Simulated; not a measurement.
**Nudged elastic band run: H₇NO₂SiZn**

Input file:

```yaml
crystal:
  periodic: [false, false, false]
  atoms:
    - { symbol: Zn, position_ang: [0.461572, -0.482832, -0.225168] }
    - { symbol: O, position_ang: [0.794189, 0.988569, 0.911575] }
    - { symbol: H, position_ang: [0.315319, 1.795421, 1.169879] }
    - { symbol: O, position_ang: [-0.939215, -0.951311, -1.191778] }
    - { symbol: H, position_ang: [-0.793067, -1.785648, -1.672899] }
    - { symbol: "N", position_ang: [2.293761, -0.824056, 0.406117] }
    - { symbol: H, position_ang: [3.053587, -0.892032, -0.291369] }
    - { symbol: Si, position_ang: [2.61422, 0.72876, 1.458326] }
    - { symbol: H, position_ang: [4.060087, 0.237453, 1.742038] }
    - { symbol: H, position_ang: [2.995708, 2.020005, 0.763349] }
    - { symbol: H, position_ang: [2.16612, 0.794125, 2.903533] }
    - { symbol: H, position_ang: [2.440718, -1.651153, 1.009696] }
basis:
  gaussian: { orbitals: def2-SVP }
hamiltonian:
  xc: lda
neb:
  order_check: false
  images: 9
  f_tol: 0.03
  max_iterations: 60
  final_atoms:
    - { symbol: Zn, position_ang: [0.73776595, -0.46441765, -0.24375431] }
    - { symbol: O, position_ang: [-0.18152533, 0.70558915, 1.21830027] }
    - { symbol: H, position_ang: [-1.00597141, 0.41684967, 1.65397408] }
    - { symbol: O, position_ang: [-0.22909726, -0.7445184, -1.68733286] }
    - { symbol: H, position_ang: [0.26889964, -1.23869367, -2.36366738] }
    - { symbol: "N", position_ang: [2.03095733, -0.54312916, 1.12388441] }
    - { symbol: H, position_ang: [2.24301458, -1.48834723, 1.47543661] }
    - { symbol: Si, position_ang: [3.4267615, 0.48788124, 1.04161007] }
    - { symbol: H, position_ang: [4.52109846, 0.0241412, 0.09911486] }
    - { symbol: H, position_ang: [2.95156703, 1.83340017, 0.54745171] }
    - { symbol: H, position_ang: [4.07668776, 0.66821673, 2.39683891] }
    - { symbol: H, position_ang: [0.62284075, 0.32032895, 1.72144262] }
  initial_path:
    images:
      - { positions_ang: [[0.461572, -0.482832, -0.225168], [0.794189, 0.988569, 0.911575], [0.315319, 1.795421, 1.169879], [-0.939215, -0.951311, -1.191778], [-0.793067, -1.785648, -1.672899], [2.293761, -0.824056, 0.406117], [3.053587, -0.892032, -0.291369], [2.61422, 0.72876, 1.458326], [4.060087, 0.237453, 1.742038], [2.995708, 2.020005, 0.763349], [2.16612, 0.794125, 2.903533], [2.440718, -1.651153, 1.009696]] }
      - { positions_ang: [[0.38469416, -0.39276125, -0.21634167], [0.60281201, 0.84313311, 1.11427476], [0.02906365, 1.44747237, 1.37344881], [-0.69580619, -0.81670552, -1.34196024], [-0.52899793, -1.67658622, -1.7628323], [2.23445621, -0.77043868, 0.48993558], [2.86296075, -1.01144379, 0.03034661], [2.76874781, 0.70683869, 1.32696722], [4.17533807, 0.1684038, 1.51294435], [3.03607047, 1.93122811, 0.55373809], [2.42149753, 0.90189403, 2.73759692], [2.17216248, -1.35373364, 1.16518085]] }
      - { positions_ang: [[0.30781631, -0.30269051, -0.20751533], [0.41143502, 0.69769722, 1.31697452], [-0.2571917, 1.09952375, 1.57701862], [-0.45239739, -0.68210004, -1.49214248], [-0.26492887, -1.56752445, -1.85276559], [2.17515142, -0.71682136, 0.57375416], [2.67233451, -1.13085559, 0.35206222], [2.92327561, 0.68491738, 1.19560845], [4.29058915, 0.09935461, 1.2838507], [3.07643294, 1.84245122, 0.34412718], [2.67687505, 1.00966306, 2.57166085], [1.90360695, -1.05631428, 1.32066571]] }
      - { positions_ang: [[0.23093847, -0.21261976, -0.198689], [0.22005802, 0.55226133, 1.51967428], [-0.54344706, 0.75157512, 1.78058843], [-0.20898858, -0.54749456, -1.64232472], [-0.0008598, -1.45846267, -1.94269889], [2.11584663, -0.66320405, 0.65757274], [2.48170826, -1.25026738, 0.67377783], [3.07780342, 0.66299606, 1.06424967], [4.40584022, 0.03030541, 1.05475705], [3.11679541, 1.75367433, 0.13451627], [2.93225258, 1.11743209, 2.40572477], [1.63505143, -0.75889492, 1.47615056]] }
      - { positions_ang: [[0.15406063, -0.12254902, -0.18986267], [0.02868103, 0.40682544, 1.72237404], [-0.82970241, 0.40362649, 1.98415825], [0.03442022, -0.41288908, -1.79250696], [0.26320927, -1.3494009, -2.03263219], [2.05654185, -0.60958673, 0.74139133], [2.29108201, -1.36967918, 0.99549344], [3.23233122, 0.64107475, 0.9328909], [4.52109129, -0.03874379, 0.8256634], [3.15715788, 1.66489743, -0.07509464], [3.18763011, 1.22520112, 2.2397887], [1.3664959, -0.46147556, 1.63163541]] }
      - { positions_ang: [[0.07718279, -0.03247827, -0.18103634], [-0.16269596, 0.26138955, 1.9250738], [-1.11595776, 0.05567787, 2.18772806], [0.27782903, -0.2782836, -1.9426892], [0.52727833, -1.24033912, -2.12256548], [1.99723706, -0.55596941, 0.82520991], [2.10045576, -1.48909097, 1.31720905], [3.38685903, 0.61915344, 0.80153212], [4.63634236, -0.10779298, 0.59656975], [3.19752035, 1.57612054, -0.28470555], [3.44300763, 1.33297016, 2.07385262], [1.09794038, -0.1640562, 1.78712027]] }
      - { positions_ang: [[0.20929942, -0.11886615, -0.19357993], [-0.16646183, 0.35022947, 1.78371909], [-1.09396049, 0.12791223, 2.08097726], [0.17644377, -0.37153056, -1.89161794], [0.47560259, -1.24001003, -2.17078586], [2.00398111, -0.55340136, 0.88494481], [2.12896753, -1.48894222, 1.34885456], [3.39483952, 0.592899, 0.84954771], [4.61329358, -0.08140615, 0.49707877], [3.14832969, 1.62757647, -0.11827409], [3.56974366, 1.20001947, 2.13844988], [1.00292045, -0.06717917, 1.77398474]] }
      - { positions_ang: [[0.34141605, -0.20525402, -0.20612352], [-0.17022771, 0.43906939, 1.64236439], [-1.07196322, 0.20014659, 1.97422647], [0.07505851, -0.46477752, -1.84054667], [0.42392685, -1.23968094, -2.21900624], [2.01072516, -0.55083331, 0.94467971], [2.15747929, -1.48879347, 1.38050007], [3.40282002, 0.56664456, 0.8975633], [4.5902448, -0.05501931, 0.39758779], [3.09913902, 1.67903239, 0.04815736], [3.69647968, 1.06706878, 2.20304714], [0.90790053, 0.02969786, 1.76084921]] }
      - { positions_ang: [[0.47353268, -0.2916419, -0.21866712], [-0.17399358, 0.52790931, 1.50100968], [-1.04996595, 0.27238095, 1.86747567], [-0.02632675, -0.55802448, -1.7894754], [0.37225111, -1.23935185, -2.26722662], [2.01746922, -0.54826526, 1.00441461], [2.18599106, -1.48864473, 1.41214559], [3.41080051, 0.54039012, 0.94557889], [4.56719602, -0.02863248, 0.29809682], [3.04994836, 1.73048832, 0.21458881], [3.82321571, 0.9341181, 2.2676444], [0.8128806, 0.12657489, 1.74771368]] }
      - { positions_ang: [[0.60564932, -0.37802978, -0.23121071], [-0.17775945, 0.61674923, 1.35965498], [-1.02796868, 0.34461531, 1.76072487], [-0.127712, -0.65127144, -1.73840413], [0.32057537, -1.23902276, -2.315447], [2.02421327, -0.54569721, 1.06414951], [2.21450282, -1.48849598, 1.4437911], [3.41878101, 0.51413568, 0.99359448], [4.54414724, -0.00224564, 0.19860584], [3.0007577, 1.78194424, 0.38102026], [3.94995173, 0.80116741, 2.33224165], [0.71786068, 0.22345192, 1.73457815]] }
      - { positions_ang: [[0.73776595, -0.46441765, -0.24375431], [-0.18152533, 0.70558915, 1.21830027], [-1.00597141, 0.41684967, 1.65397408], [-0.22909726, -0.7445184, -1.68733286], [0.26889964, -1.23869367, -2.36366738], [2.03095733, -0.54312916, 1.12388441], [2.24301458, -1.48834723, 1.47543661], [3.4267615, 0.48788124, 1.04161007], [4.52109846, 0.0241412, 0.09911486], [2.95156703, 1.83340017, 0.54745171], [4.07668776, 0.66821673, 2.39683891], [0.62284075, 0.32032895, 1.72144262]] }
```

Run as:

```bash
$ dft run input.yaml --threads 4 --pin off --max-ram 5120MiB --backend cpu --events-out ev --progress --plain --runs-dir out
```

Output, in part (warnings, iteration lines, the closing report on the highest movable image, with atoms numbered from 0):

```
NEB end point (image 0): max|allowed force component| = 2.203e-2 eV/Å (the criterion of neb.relax_end_points is 1.000e-2)
NEB end point (image 10): max|allowed force component| = 2.313e-2 eV/Å (the criterion of neb.relax_end_points is 1.000e-2)
NEB iter   1: max|band force component| = 3.949e1 eV/Å  barrier→ = 9.2034 eV  barrier← = 8.7979 eV  Δτ_max = 0.2000 Å  (309 SCF iters)
NEB iter   2: max|band force component| = 5.524e0 eV/Å  barrier→ = 1.6291 eV  barrier← = 1.2235 eV  Δτ_max = 0.2000 Å  (300 SCF iters)
NEB iter   3: max|band force component| = 2.197e0 eV/Å  barrier→ = 0.8365 eV  barrier← = 0.4309 eV  Δτ_max = 0.2000 Å  (294 SCF iters)
NEB iter   4: max|band force component| = 9.632e-1 eV/Å  barrier→ = 0.7250 eV  barrier← = 0.3195 eV  Δτ_max = 0.2000 Å  (266 SCF iters)
NEB iter   5: max|band force component| = 8.403e-1 eV/Å  barrier→ = 0.6317 eV  barrier← = 0.2262 eV  Δτ_max = 0.2000 Å  (269 SCF iters)
NEB iter   6: max|band force component| = 9.238e-1 eV/Å  barrier→ = 0.6098 eV  barrier← = 0.2043 eV  Δτ_max = 0.1020 Å  (275 SCF iters)
NEB iter   7: max|band force component| = 5.112e-1 eV/Å  barrier→ = 0.6040 eV  barrier← = 0.1984 eV  Δτ_max = 0.1002 Å  (262 SCF iters)
NEB iter   8: max|band force component| = 5.541e-1 eV/Å  barrier→ = 0.5959 eV  barrier← = 0.1904 eV  Δτ_max = 0.0502 Å  (263 SCF iters)
NEB iter   9: max|band force component| = 2.841e-1 eV/Å  barrier→ = 0.6007 eV  barrier← = 0.1951 eV  CI = image 7  Δτ_max = 0.0501 Å  (263 SCF iters)
NEB iter  10: max|band force component| = 2.097e-1 eV/Å  barrier→ = 0.5923 eV  barrier← = 0.1867 eV  CI = image 7  Δτ_max = 0.0500 Å  (266 SCF iters)
NEB iter  11: max|band force component| = 1.377e-1 eV/Å  barrier→ = 0.5843 eV  barrier← = 0.1787 eV  CI = image 7  Δτ_max = 0.0500 Å  (264 SCF iters)
NEB iter  12: max|band force component| = 1.076e-1 eV/Å  barrier→ = 0.5769 eV  barrier← = 0.1714 eV  CI = image 7  Δτ_max = 0.0501 Å  (265 SCF iters)
NEB iter  13: max|band force component| = 1.172e-1 eV/Å  barrier→ = 0.5705 eV  barrier← = 0.1649 eV  CI = image 7  Δτ_max = 0.0250 Å  (265 SCF iters)
NEB iter  14: max|band force component| = 9.342e-2 eV/Å  barrier→ = 0.5676 eV  barrier← = 0.1621 eV  CI = image 7  Δτ_max = 0.0250 Å  (265 SCF iters)
NEB iter  15: max|band force component| = 8.784e-2 eV/Å  barrier→ = 0.5650 eV  barrier← = 0.1594 eV  CI = image 7  Δτ_max = 0.0501 Å  (267 SCF iters)
NEB iter  16: max|band force component| = 2.085e-1 eV/Å  barrier→ = 0.5602 eV  barrier← = 0.1546 eV  CI = image 7  Δτ_max = 0.0250 Å  (262 SCF iters)
NEB iter  17: max|band force component| = 7.109e-2 eV/Å  barrier→ = 0.5579 eV  barrier← = 0.1524 eV  CI = image 7  Δτ_max = 0.0507 Å  (262 SCF iters)
NEB iter  18: max|band force component| = 1.725e-1 eV/Å  barrier→ = 0.5538 eV  barrier← = 0.1482 eV  CI = image 7  Δτ_max = 0.0251 Å  (265 SCF iters)
NEB iter  19: max|band force component| = 5.667e-2 eV/Å  barrier→ = 0.5518 eV  barrier← = 0.1463 eV  CI = image 7  Δτ_max = 0.0501 Å  (261 SCF iters)
NEB iter  20: max|band force component| = 6.765e-2 eV/Å  barrier→ = 0.5481 eV  barrier← = 0.1426 eV  CI = image 7  Δτ_max = 0.0250 Å  (263 SCF iters)
NEB iter  21: max|band force component| = 1.064e-1 eV/Å  barrier→ = 0.5464 eV  barrier← = 0.1408 eV  CI = image 7  Δτ_max = 0.0125 Å  (261 SCF iters)
NEB iter  22: max|band force component| = 6.693e-2 eV/Å  barrier→ = 0.5455 eV  barrier← = 0.1400 eV  CI = image 7  Δτ_max = 0.0125 Å  (243 SCF iters)
NEB iter  23: max|band force component| = 5.028e-2 eV/Å  barrier→ = 0.5447 eV  barrier← = 0.1392 eV  CI = image 7  Δτ_max = 0.0125 Å  (250 SCF iters)
NEB iter  24: max|band force component| = 5.000e-2 eV/Å  barrier→ = 0.5439 eV  barrier← = 0.1383 eV  CI = image 7  Δτ_max = 0.0250 Å  (236 SCF iters)
NEB iter  25: max|band force component| = 6.498e-2 eV/Å  barrier→ = 0.5423 eV  barrier← = 0.1367 eV  CI = image 7  Δτ_max = 0.0125 Å  (258 SCF iters)
NEB iter  26: max|band force component| = 4.860e-2 eV/Å  barrier→ = 0.5415 eV  barrier← = 0.1360 eV  CI = image 7  Δτ_max = 0.0250 Å  (236 SCF iters)
NEB iter  27: max|band force component| = 5.514e-2 eV/Å  barrier→ = 0.5400 eV  barrier← = 0.1344 eV  CI = image 7  Δτ_max = 0.0125 Å  (261 SCF iters)
NEB iter  28: max|band force component| = 4.680e-2 eV/Å  barrier→ = 0.5393 eV  barrier← = 0.1337 eV  CI = image 7  Δτ_max = 0.0250 Å  (242 SCF iters)
NEB iter  29: max|band force component| = 8.014e-2 eV/Å  barrier→ = 0.5378 eV  barrier← = 0.1322 eV  CI = image 7  Δτ_max = 0.0125 Å  (254 SCF iters)
NEB iter  30: max|band force component| = 4.486e-2 eV/Å  barrier→ = 0.5371 eV  barrier← = 0.1315 eV  CI = image 7  Δτ_max = 0.0250 Å  (238 SCF iters)
NEB iter  31: max|band force component| = 7.476e-2 eV/Å  barrier→ = 0.5357 eV  barrier← = 0.1301 eV  CI = image 7  Δτ_max = 0.0125 Å  (254 SCF iters)
NEB iter  32: max|band force component| = 4.287e-2 eV/Å  barrier→ = 0.5350 eV  barrier← = 0.1295 eV  CI = image 7  Δτ_max = 0.0250 Å  (234 SCF iters)
NEB iter  33: max|band force component| = 4.146e-2 eV/Å  barrier→ = 0.5337 eV  barrier← = 0.1281 eV  CI = image 7  Δτ_max = 0.0250 Å  (255 SCF iters)
NEB iter  34: max|band force component| = 3.968e-2 eV/Å  barrier→ = 0.5325 eV  barrier← = 0.1269 eV  CI = image 7  Δτ_max = 0.0500 Å  (256 SCF iters)
NEB iter  35: max|band force component| = 1.506e-1 eV/Å  barrier→ = 0.5301 eV  barrier← = 0.1246 eV  CI = image 7  Δτ_max = 0.0250 Å  (257 SCF iters)
NEB iter  36: max|band force component| = 4.085e-2 eV/Å  barrier→ = 0.5290 eV  barrier← = 0.1235 eV  CI = image 7  Δτ_max = 0.0502 Å  (262 SCF iters)
NEB iter  37: max|band force component| = 1.158e-1 eV/Å  barrier→ = 0.5271 eV  barrier← = 0.1215 eV  CI = image 7  Δτ_max = 0.0250 Å  (263 SCF iters)
NEB iter  38: max|band force component| = 4.486e-2 eV/Å  barrier→ = 0.5262 eV  barrier← = 0.1207 eV  CI = image 7  Δτ_max = 0.0500 Å  (254 SCF iters)
NEB iter  39: max|band force component| = 2.014e-1 eV/Å  barrier→ = 0.5247 eV  barrier← = 0.1192 eV  CI = image 7  Δτ_max = 0.0250 Å  (263 SCF iters)
NEB iter  40: max|band force component| = 2.727e-2 eV/Å  barrier→ = 0.5241 eV  barrier← = 0.1185 eV  CI = image 7  Δτ_max = 0.0000 Å  (526 SCF iters)
Total energy: -61829.69926531 eV, -2272.1995383247 hartree
Atom 0 at     0.519855    -0.374627    -0.198775 Å, force    -0.009965    -0.007539     0.001105 eV/Å
Atom 1 at    -0.152542     0.504653     1.389357 Å, force    -0.007953     0.021909    -0.013602 eV/Å
Atom 2 at    -0.992782     0.367685     1.861222 Å, force     0.001525    -0.013498     0.001849 eV/Å
Atom 3 at    -0.151922    -0.714275    -1.795603 Å, force     0.001411    -0.000221    -0.001231 eV/Å
Atom 4 at     0.511137    -1.126705    -2.378942 Å, force     0.001487    -0.000144     0.001189 eV/Å
Atom 5 at     1.975244    -0.504445     1.154453 Å, force     0.005689     0.015625     0.007149 eV/Å
Atom 6 at     2.208492    -1.454184     1.478867 Å, force    -0.003912    -0.000715     0.002780 eV/Å
Atom 7 at     3.353333     0.559213     0.988013 Å, force    -0.002764    -0.004075    -0.001710 eV/Å
Atom 8 at     4.414549    -0.020977     0.083933 Å, force    -0.001211     0.001777    -0.004298 eV/Å
Atom 9 at     2.844389     1.835442     0.372176 Å, force     0.001758     0.001641     0.004657 eV/Å
Atom 10 at     4.006400     0.883391     2.310512 Å, force     0.003184    -0.004994    -0.000077 eV/Å
Atom 11 at     0.926847     0.022130     1.718087 Å, force     0.010750    -0.009766     0.002190 eV/Å
Dipole moment:     0.206118    -0.373928     0.388965 e Å
```

The forces met the threshold. A vibrational analysis at the climbing image gives one clearly imaginary mode, 628i cm⁻¹: a first-order saddle point. The orbitals stay closed-shell, which can raise the energy where a bond breaks towards radicals; this wasn't checked here.

Final band (atoms are numbered from 1 in the order of the input):

```tsv
image	path coordinate (Å)	energy (kJ/mol)	O2–Si8 (Å)	N6–H12 (Å)	O2–H12 (Å)
0	0.00	0.0	1.92	1.03	3.11
1	1.02	0.6	1.94	1.03	2.87
2	2.05	4.0	1.99	1.03	2.59
3	3.08	14.8	2.17	1.03	2.30
4	4.11	27.8	2.73	1.04	2.03
5	5.13	32.4	3.19	1.05	1.80
6	6.16	32.6	3.58	1.06	1.69
7	7.19	50.6	3.53	1.30	1.23
8	7.48	43.1	3.55	1.57	1.07
9	7.77	39.5	3.63	1.73	1.03
10	8.06	39.1	3.62	1.76	1.02
```

Time of the run: 2.2 min on 4 threads of AMD EPYC 9R45 96-Core Processor (Zen 5), with other jobs on the host, peak memory 0.21 GiB.
